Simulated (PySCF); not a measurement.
One change at a time: excitation energies

Theory: TDDFT CAM-B3LYP/def2-SVPD, vertical, gas phase, core orbitals frozen in the response, def2 core potentials past Kr in PySCF. Geometries: PBE0-D3(BJ)/def2-SVP; one conformer of each isolated species. Triplets are in the Tamm–Dancoff approximation. 'Strongest' means the level of largest summed f among the lowest 10 singlets; it needn't be the same kind of state in each. Atoms past krypton carry core potentials; spin–orbit coupling is left out. Ions are computed without counter-ions or solvent.

Parent: [RuCp(CO)3]+ (`[O+]#[C-]->[Ru+2]1234(<-[C-]#[O+])(<-[C-]#[O+])<-[cH]5[cH]->1[cH]->2[cH-]->3[cH]->45`), with lowest singlet excitation energy 4.75 eV, lowest triplet energy 4.46 eV, S1–T1 gap 0.29 eV, energy of the strongest computed level 5.18 eV, HOMO–LUMO gap 9.02 eV. Its spectrum: 4.75 eV (f 0.000); 5.01 eV (f 0.004); 5.03 eV (f 0.000); 5.18 eV (f 0.050); 5.45 eV (f 0.000).

(1) Give the shifts from the parent for: one ligand: CO to H2O (`[O+]#[C-]->[Ru+2]1234(<-[OH2])(<-[C-]#[O+])<-[cH]5[cH]->1[cH]->2[cH-]->3[cH]->45`); one ligand: CO to AsH3 (`[O+]#[C-]->[Ru+2]1234(<-[AsH3])(<-[C-]#[O+])<-[cH]5[cH]->1[cH]->2[cH-]->3[cH]->45`); one ligand: CO to PH3 (`[O+]#[C-]->[Ru+2]1234(<-[PH3])(<-[C-]#[O+])<-[cH]5[cH]->1[cH]->2[cH-]->3[cH]->45`); one ligand: CO to CS (`[O+]#[C-]->[Ru+2]1234(<-[C-]#[O+])(<-[C-]#[S+])<-[cH]5[cH]->1[cH]->2[cH-]->3[cH]->45`).

Answers

(1) 

| change | SMILES | Δ S1 (eV) | Δ T1 (eV) | Δ S1−T1 (eV) | Δ strongest (eV) | Δ gap (eV) |
| --- | --- | --- | --- | --- | --- | --- |
| one ligand: CO to H2O | [O+]#[C-]->[Ru+2]1234(<-[OH2])(<-[C-]#[O+])<-[cH]5[cH]->1[cH]->2[cH-]->3[cH]->45 | -1.36 | -1.68 | +0.32 | +0.44 | -1.38 |
| one ligand: CO to AsH3 | [O+]#[C-]->[Ru+2]1234(<-[AsH3])(<-[C-]#[O+])<-[cH]5[cH]->1[cH]->2[cH-]->3[cH]->45 | -0.59 | -0.68 | +0.09 | -0.31 | -0.65 |
| one ligand: CO to PH3 | [O+]#[C-]->[Ru+2]1234(<-[PH3])(<-[C-]#[O+])<-[cH]5[cH]->1[cH]->2[cH-]->3[cH]->45 | -0.41 | -0.49 | +0.07 | -0.21 | -0.42 |
| one ligand: CO to CS | [O+]#[C-]->[Ru+2]1234(<-[C-]#[O+])(<-[C-]#[S+])<-[cH]5[cH]->1[cH]->2[cH-]->3[cH]->45 | -0.61 | -0.69 | +0.09 | -0.06 | -1.11 |

S1 falls most with one ligand: CO to H2O (-1.36 eV); all changes lower it. S1 is simply the lowest singlet of each species and needn't be the same kind of state throughout. Over these 4 changes the shifts of S1 and of the HOMO–LUMO gap correlate with r = 0.85.

Lowest levels of each derivative:
- `[O+]#[C-]->[Ru+2]1234(<-[OH2])(<-[C-]#[O+])<-[cH]5[cH]->1[cH]->2[cH-]->3[cH]->45`: 3.39 eV (f 0.007); 3.68 eV (f 0.005); 4.22 eV (f 0.009)
- `[O+]#[C-]->[Ru+2]1234(<-[AsH3])(<-[C-]#[O+])<-[cH]5[cH]->1[cH]->2[cH-]->3[cH]->45`: 4.16 eV (f 0.000); 4.42 eV (f 0.014); 4.88 eV (f 0.030)
- `[O+]#[C-]->[Ru+2]1234(<-[PH3])(<-[C-]#[O+])<-[cH]5[cH]->1[cH]->2[cH-]->3[cH]->45`: 4.34 eV (f 0.000); 4.59 eV (f 0.014); 4.98 eV (f 0.037)
- `[O+]#[C-]->[Ru+2]1234(<-[C-]#[O+])(<-[C-]#[S+])<-[cH]5[cH]->1[cH]->2[cH-]->3[cH]->45`: 4.14 eV (f 0.000); 4.55 eV (f 0.018); 4.71 eV (f 0.000)

Run times: 5 timed runs behind this (TDDFT CAM-B3LYP/def2-SVPD; inputs of 17 to 19 atoms) took 4.2 to 9 min of wall time each (median 6.1 min), on one thread of various AMD EPYC, Arm Neoverse and Intel Xeon processors. The hosts were shared with other jobs, which can slow a run.
